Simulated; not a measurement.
Reactions of ClH$_{5}$OSSi$_{2}$, SMILES `O[SiH2][SiH](S)Cl`.

Gas-phase electronic energies from the program, PBE0-D4/def2-TZVP geometries. CCSD(T)/CBS adds triple-zeta CCSD(T) − MP2 to the extrapolated MP2 energy (def2 sets, frozen cores). This one scheme is used for every species. Functionals use def2-TZVPP. B3LYP here is the variant with VWN-RPA as its local correlation; programs differ in this. def2 core potentials past Kr. For Ga, Sn, W outer-core shells are correlated without core-valence functions, which leaves a few kJ/mol of doubt a bond. Scalar relativity is left out up to krypton. Each species was taken in one conformer, which may not be the lowest.

| reaction | CCSD(T)/CBS(def2) (kcal/mol) |
| --- | --- |
| `O[SiH2][SiH](S)Cl` + `[CH3][SnH2][CH3]` → `[CH3][SnH2][SiH2]O` + `C[SiH](S)Cl` | -10.5 |
| `O[SiH2][SiH](S)Cl` + `CNCO` → `O[SiH2][SiH2]Cl` + `CNC(O)S` | ? |
| `O[SiH2][SiH](S)Cl` + `[NH2][ZnH]` → `O[SiH2][NH][ZnH]` + `S[SiH2]Cl` | -22.7 |
| `O[SiH2][SiH](S)Cl` + NH₃ → `N[SiH](S)Cl` + `O[SiH3]` | -16.3 |
| `O[SiH2][SiH](S)Cl` + `O[SiH](O)O` → `O[SiH2]O[SiH](O)O` + `S[SiH2]Cl` | -32.5 |
| `O[SiH2][SiH](S)Cl` + `C=NC[SiH3]` → `O[SiH2][SiH]([SiH3])Cl` + `C=NCS` | 23.8 |
| `O[SiH2][SiH](S)Cl` + `[OH][GaH2]` → `S[SiH](Cl)[O][GaH2]` + `O[SiH3]` | -31.6 |
| `O[SiH2][SiH](S)Cl` + HCl → `S[SiH](Cl)Cl` + `O[SiH3]` | -23.3 |
| `O[SiH2][SiH](S)Cl` + `CN[SiH2][AlH2]` → `O[SiH2]N[SiH2][AlH2]` + `C[SiH](S)Cl` | ? |
| `O[SiH2][SiH](S)Cl` + `[OH][W]([Cl])([Cl])([Cl])([Cl])[Cl]` → `O[SiH2][SiH](O)S` + `[Cl][W]([Cl])([Cl])([Cl])([Cl])[Cl]` | ? |

Problem. Fill in the missing values. (An estimate is asked.)

Solution. Computed: `O[SiH2][SiH](S)Cl` + `CNCO` → `O[SiH2][SiH2]Cl` + `CNC(O)S`: +25.5 kcal/mol; `O[SiH2][SiH](S)Cl` + `CN[SiH2][AlH2]` → `O[SiH2]N[SiH2][AlH2]` + `C[SiH](S)Cl`: -43.0 kcal/mol; `O[SiH2][SiH](S)Cl` + `[OH][W]([Cl])([Cl])([Cl])([Cl])[Cl]` → `O[SiH2][SiH](O)S` + `[Cl][W]([Cl])([Cl])([Cl])([Cl])[Cl]`: +2.9 kcal/mol.

Largest T1 diagnostic: 0.024, for `[Cl][W]([Cl])([Cl])([Cl])([Cl])[Cl]`.

Wall-clock times of runs on species here (2 to 13 atoms): PBE0-D4/def2-TZVPP single point (27 runs), 0.2 to 16 s each on 2 to 4 threads, plus one NVIDIA H100 GPU for 3 of the runs; PBE0-D4/def2-TZVP vibrational analysis (19 runs), 1.5 s to 3.7 min each on 2 to 4 threads, plus one NVIDIA H100 GPU for 2 of the runs. They ran on various AMD EPYC, Arm Neoverse and Intel Xeon processors (where recorded). Some hosts and some GPUs were shared, and the program was a development build.
